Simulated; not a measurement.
Someone proposes this structure and relaxes it. Hexamethyldisilane, multiplicity 1.

```xyz
26

C     -1.8694    -0.7541    -1.6631
Si    -1.1500    -0.1780     0.0508
C     -2.1323     1.3442     0.5987
C     -1.6424    -1.5787     1.3158
Si     1.1470     0.2011    -0.0294
C      1.8512     0.7654     1.6156
C      1.6148     1.5782    -1.2993
C      2.1296    -1.4110    -0.5344
H     -1.3975    -1.6740    -1.9924
H     -1.6646     0.0363    -2.4163
H     -2.9233    -0.9251    -1.6213
H     -3.1673     1.2445     0.6569
H     -1.7736     1.7854     1.5342
H     -1.8808     2.2404    -0.1329
H     -2.6309    -1.7490     1.3675
H     -1.1113    -2.4784     1.0847
H     -1.2746    -1.3018     2.3085
H      2.9185     0.9205     1.5918
H      1.3804     1.6690     2.0110
H      1.6611    -0.0023     2.4006
H      1.2392     1.2705    -2.3036
H      1.0980     2.4986    -1.0760
H      2.6707     1.7132    -1.4180
H      1.8119    -1.7563    -1.5556
H      1.9149    -2.2232     0.1355
H      3.1809    -1.2355    -0.6292
```
Charge 0, spin multiplicity 1.

The numbers are results of PBE0/def2-SVP, unrestricted as run, not measurements.

After 5 energy evaluations the energy has fallen by 73.6 kJ/mol and the intended bonds are there. The end point (D3d): minimum.

Final geometry:
```xyz
26

C     -1.8101    -0.7258    -1.6447
Si    -1.1642    -0.1879     0.0522
C     -2.0588     1.3983     0.5711
C     -1.5510    -1.5465     1.3132
Si     1.1644     0.1877    -0.0506
C      1.8115     0.7385     1.6416
C      1.5491     1.5372    -1.3220
C      2.0594    -1.4018    -0.5587
H     -1.3267    -1.6568    -1.9810
H     -1.6214     0.0460    -2.4078
H     -2.8975    -0.9053    -1.6104
H     -3.1482     1.2345     0.6183
H     -1.7274     1.7386     1.5651
H     -1.8732     2.2158    -0.1437
H     -2.6368    -1.7299     1.3693
H     -1.0638    -2.4965     1.0414
H     -1.2053    -1.2674     2.3213
H      2.8988     0.9183     1.6048
H      1.3280     1.6718     1.9714
H      1.6241    -0.0277     2.4107
H      1.2007     1.2511    -2.3273
H      1.0631     2.4894    -1.0559
H      2.6348     1.7196    -1.3823
H      1.7244    -1.7517    -1.5482
H      1.8781    -2.2129     0.1643
H      3.1483    -1.2366    -0.6120
```

No other multiplicity that converged ends lower. At the end point <S²> = 0.00. Bonds are judged by distance (1.2 times the sum of covalent radii, 1.32 for bridging hydrogen, 1.5 where pieces are held stiffly; atoms across a flat four-ring of two O, N, S or halogen bridges, and doubly bridged s-block atoms, are not joined).
